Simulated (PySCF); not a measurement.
Bonds: In1-C2, In1-C6, In1-N10, In1-N14, N10-C11, N10-C12, C12-C13, C12-N14, N14-C15. C2 carries H3, H4, H5; C6 carries H7, H8, H9; C11 carries H16, H17, H18; C13 carries H19, H20, H21; C15 carries H22, H23, H24.

[PySCF 2.14.0 with density-fitted response routines: geometry from PBE0-D3(BJ)/def2-SVP; shielding tensors at KT2/pcSseg-1 (def2-TZVP on In) (GIAO); equivalent nuclei averaged; scalar relativity only through the core potential; single conformer; in vacuum]

Referencing at the same level of theory: 13C, 1H against TMS; 15N vs NH3.

| atoms | nucleus | count | δ (ppm) |
| --- | --- | --- | --- |
| C11/C15 | 13C | 2 | 34.8 |
| H19/H20/H21 | 1H | 3 | ? |
| H16/H17/H18/H22/H23/H24 | 1H | 6 | 2.86 |
| C12 | 13C | 1 | 163.3 |
| C13 | 13C | 1 | 9.6 |
| N10/N14 | 15N | 2 | 154.2 |
| C2/C6 | 13C | 2 | -7.5 |
| H3/H4/H5/H7/H8/H9 | 1H | 6 | ? |

Question: Fill in the missing shifts.

Answer: 
- H19/H20/H21: 1.72 ppm, hydrogen on a carbon bonded to C
- H3/H4/H5/H7/H8/H9: -0.07 ppm, hydrogen on a carbon bonded to In

In is described by an effective core potential, so it has no shielding of its own here; spin–orbit effects on the atoms bonded to it, which can be large, are absent, and the values of these neighbours are rough. Shifts are as computed, not scaled to solution data. Of 1309 compounds with measured shifts, 239 miss one by over three times the rms of a fit or turn the order of signals round; such compounds aren't used in these exercises. Experimental scales use liquid or dissolved standards, which lie at an offset from isolated NH3 (liquid NH3: subtract about 20 ppm). Unscaled 15N shifts of sp2 nitrogen come out 20 to 40 ppm too high even then.

The KT2/pcSseg-1 In:def2-TZVP NMR shielding run behind this (24 atoms in its input) needed 1.8 min of wall time on one thread of Arm Neoverse V1, with a peak memory of 1.3 GiB. The host was shared, so the time is rough.
